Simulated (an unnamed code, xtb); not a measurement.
**Two structures of CH3AlSn**

We compare a, a singlet given by its coordinates, with b, a singlet given by its coordinates. Both are isolated molecules in the gas phase, relaxed with B3LYP-D4/def2-TZVP.

a (Å):

```xyz
6

C    -0.7425   -0.7765   -0.8208
Al    1.1122   -0.2877   -1.3567
Sn   -1.2026   -2.5339    0.3874
H    -0.9611    0.1004   -0.1889
H    -1.3852   -0.7603   -1.7080
H    -0.3430   -1.8647    1.8112
```

Close contacts (Å): C1–Al2 1.99, C1–Sn3 2.18, C1–H4 1.10, C1–H5 1.10, Sn3–H6 1.79.

b (Å):

```yaml
atoms:
  - { symbol: C, position_ang: [0.5464, -0.9012, -0.7336] }
  - { symbol: Al, position_ang: [0.6955, 0.5142, 0.4375] }
  - { symbol: Sn, position_ang: [-0.6785, -1.9490, 0.5633] }
  - { symbol: H, position_ang: [-0.2758, -0.1375, 1.6486] }
  - { symbol: H, position_ang: [1.2919, 1.9340, 0.7460] }
  - { symbol: H, position_ang: [0.8779, -1.2244, -1.7106] }
```

Close contacts (Å): C1–Al2 1.84, C1–Sn3 2.07, Al2–Sn3 2.82, C1–H6 1.08, Al2–H4 1.68, Al2–H5 1.57, Sn3–H4 2.15.

Question: Estimate which is lower in electronic energy at CCSD(T)/def2-TZVPP, and by roughly how much.

Answer: The CCSD(T)/def2-TZVPP calculation puts structure b lower, by 6.0 kcal/mol.

The same difference at several levels:

```tsv
level	geometry	E(b) − E(a) (kcal/mol)	departure from the last row (kcal/mol)	job, with rough time for the two
B3LYP-D4/def2-TZVP	B3LYP-D4/def2-TZVP	−3.0	+3.1	optimisation, 60 s
HF/def2-TZVPP	B3LYP-D4/def2-TZVP	+0.5	+6.6	part of the CCSD(T) run
MP2/def2-TZVPP	B3LYP-D4/def2-TZVP	−11.1	−5.1	part of the CCSD(T) run
CCSD(T)/def2-TZVPP	B3LYP-D4/def2-TZVP	−6.0		single point, 73 s
```

HF/def2-TZVPP puts the two in the other order. The largest departure from CCSD(T)/def2-TZVPP is that of HF/def2-TZVPP, 6.6 kcal/mol. Levels run at GFN2-xTB geometries aren't shown.

With harmonic frequencies from B3LYP-D4/def2-TZVP (ideal gas, rigid rotor, one conformer each, 298.15 K, 1 atm): the zero-point term adds −0.8 kcal/mol; ΔH is −7.3 and ΔG −5.9 kcal/mol.

The correlated steps freeze 10 core orbitals; the filled d shell of Sn is correlated, in a basis made for valence electrons. Atoms past krypton carry core potentials in the def2 sets and no spin–orbit term is included. Mirror images aren't counted in ΔG. Codes used: unnamed code; the last row on 2 threads of Arm Neoverse V2 on a shared host.
